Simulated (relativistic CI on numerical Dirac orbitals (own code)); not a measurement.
# Inner-shell lines of Au65+

Computed by Dirac-Coulomb-Breit CI, KLI orbitals optimised for each configuration, model QED (radiative potential, 1s self-energy scaled to tabulated hydrogen-like ionisation energies), valence Slater integrals scaled by 0.85 (own radial code, finite nucleus).

CI space (outside the closed core 1s2 2p6): 2s2 3s2 3p2, 2s 3s2 3p3, 2s 3s2 3p2 4p, 2s 3s 3p3 4p, 2s2 3s 3p3, 2s 3s 3p4. Levels of other configurations are missing.

The table holds the strongest lines. The upper levels have an inner-shell vacancy. Auger decay, open to those above the ionisation limit, is not computed, and radiative decays to configurations outside the model are missing too. Absolute energies can be off by a few tenths of a per cent, and at this charge the scaling can make term splittings too narrow, so close lines can change order. LS names give the leading component, which can be well under half, for lower levels too. Brackets number the levels in order of energy.

```
 E (eV)                      Upper                  Lower   A (s⁻¹)  gA (s⁻¹)
11907.2      2s 3s2 3p3 3P°_2 [16]   2s2 3s2 3p2 1D_2 [3]  3.83e+14  1.92e+15
11909.6      2s 3s2 3p3 3S°_1 [19]   2s2 3s2 3p2 3P_2 [6]  5.31e+14  1.59e+15
11910.0        2s 3s 3p4 3D_3 [34]  2s2 3s 3p3 3P°_2 [14]  5.01e+14  3.51e+15
11913.2      2s 3s2 3p3 1P°_1 [17]   2s2 3s2 3p2 1D_2 [3]  6.64e+14  1.99e+15
11913.6      2s 3s2 3p3 3D°_3 [20]   2s2 3s2 3p2 3P_2 [6]  5.12e+14  3.58e+15
11914.4        2s 3s 3p4 3P_2 [25]   2s2 3s 3p3 3D°_3 [9]  5.20e+14  2.60e+15
11915.2        2s 3s 3p4 5P_3 [24]   2s2 3s 3p3 5S°_2 [8]  4.13e+14  2.89e+15
11916.1      2s 3s2 3p3 3P°_2 [16]   2s2 3s2 3p2 3P_1 [2]  3.86e+14  1.93e+15
12401.8        2s 3s 3p4 3D_1 [27]   2s2 3s 3p3 3D°_1 [5]  8.72e+14  2.62e+15
12404.2      2s 3s2 3p3 1P°_1 [17]   2s2 3s2 3p2 3P_0 [1]  6.64e+14  1.99e+15
12407.1        2s 3s 3p4 3P_2 [25]   2s2 3s 3p3 3P°_2 [4]  8.60e+14  4.30e+15
12409.3      2s 3s2 3p3 3S°_1 [19]   2s2 3s2 3p2 3P_1 [2]  8.25e+14  2.48e+15
12410.6        2s 3s 3p4 3D_3 [34]   2s2 3s 3p3 3D°_3 [9]  4.74e+14  3.31e+15
12411.2      2s 3s2 3p3 1D°_2 [21]   2s2 3s2 3p2 1D_2 [3]  8.54e+14  4.27e+15
12419.5      2s 3s2 3p3 3P°_2 [30]   2s2 3s2 3p2 3P_2 [6]  5.16e+14  2.58e+15
12425.1      2s 3s2 3p3 1P°_1 [31]   2s2 3s2 3p2 3P_2 [6]  8.24e+14  2.47e+15
12427.7        2s 3s 3p4 3D_2 [35]   2s2 3s 3p3 3D°_3 [9]  6.93e+14  3.46e+15
15536.7   2s 3s2 3p2 4p 3D°_3 [91]   2s2 3s2 3p2 3P_2 [6]  2.01e+14  1.40e+15
15725.6   2s 3s2 3p2 4p 1F°_3 [68]   2s2 3s2 3p2 1D_2 [3]  2.88e+14  2.01e+15
15735.8  2s 3s2 3p2 4p 3D°_3 [115]   2s2 3s2 3p2 3P_2 [6]  2.06e+14  1.44e+15
```

The run behind this took 0.27 s (wall time) on one thread (processor not recorded).
